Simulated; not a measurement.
Reactions of CH₆BFSn (`B[CH2][SnH2][F]`).

Program: an electronic-structure code. Geometries: PBE0-D4/def2-TZVP. ΔE: electronic, gas phase. CCSD(T)/CBS is the MP2 limit (def2-TZVPP, def2-QZVPP) plus CCSD(T) − MP2 in def2-TZVPP, frozen cores. This one scheme is used for every species. DFT in def2-TZVPP. def2 core potentials past Kr. For Sn outer-core shells are correlated without core-valence functions, which leaves a few kJ/mol of doubt a bond. Scalar relativity is left out up to krypton. Each species was taken in one conformer, which may not be the lowest. Close contacts that the SMILES don't draw, and that count in the energies: S···B 2.14 Å in `BCSBO`; O···B 1.65 Å in `BC(O)OC`; B···O 1.72 Å in `BOC(B)O`.

```
                                                                     reaction  CCSD(T)/CBS(def2) (kJ/mol)
                      `B[CH2][SnH2][F]` + `CC=N` → `BN=CC` + `[CH3][SnH2][F]`                           ?
          `B[CH2][SnH2][F]` + `C=C(N)B(C)O` → `C=[C](N)[SnH2][F]` + `BCB(C)O`                           ?
                            `B[CH2][SnH2][F]` + `OBS` → `BCSBO` + `[F][SnH3]`                          51
                            `B[CH2][SnH2][F]` + NH₃ → `[NH2][SnH2][F]` + `BC`                          13
                `B[CH2][SnH2][F]` + `BC(O)OC` → `BOC(B)O` + `C[CH2][SnH2][F]`                           ?
                      `B[CH2][SnH2][F]` + `COCN` → `BOCN` + `C[CH2][SnH2][F]`                        -152
         `B[CH2][SnH2][F]` + `C[NH][ZnH]` → `B[N](C)[ZnH]` + `[CH3][SnH2][F]`                        -133
          `B[CH2][SnH2][F]` + `COC[SiH2]F` → `B[SiH2]COC` + `F[CH2][SnH2][F]`                         305
`B[CH2][SnH2][F]` + `N[SiH]([SiH3])S` → `BN[SiH]([SiH3])S` + `[CH3][SnH2][F]`                        -114
                      `B[CH2][SnH2][F]` + `N=C=O` → `O=C=[N][SnH2][F]` + `BC`                         -32
```

(1) Fill in the missing values. (An estimate is asked.)

Largest T1 diagnostic: 0.018, for `N=C=O`.

Answers

(1) The program gave: `B[CH2][SnH2][F]` + `CC=N` → `BN=CC` + `[CH3][SnH2][F]`: -88.5 kJ/mol; `B[CH2][SnH2][F]` + `C=C(N)B(C)O` → `C=[C](N)[SnH2][F]` + `BCB(C)O`: +27.7 kJ/mol; `B[CH2][SnH2][F]` + `BC(O)OC` → `BOC(B)O` + `C[CH2][SnH2][F]`: -119.4 kJ/mol.

Wall times of runs on species here (4 to 14 atoms): PBE0-D4/def2-TZVPP single point (27 runs), 0.46 to 4.3 s each on 2 to 4 threads; MP2/def2-QZVPP single point (20 runs), 3.6 to 41 s each on 2 to 4 threads; PBE0-D4/def2-TZVP relaxation (27 runs), 2.4 s to 1.8 min each on 2 to 4 threads; CCSD(T)/def2-TZVPP single point (25 runs), 1.6 s to 18 min each on 2 to 4 threads, plus one NVIDIA H100 GPU for 2 of the runs. They ran on various AMD EPYC, Arm Neoverse and Intel Xeon processors (where recorded). Some hosts and some GPUs were shared, so the times are rough. The program was a development build.
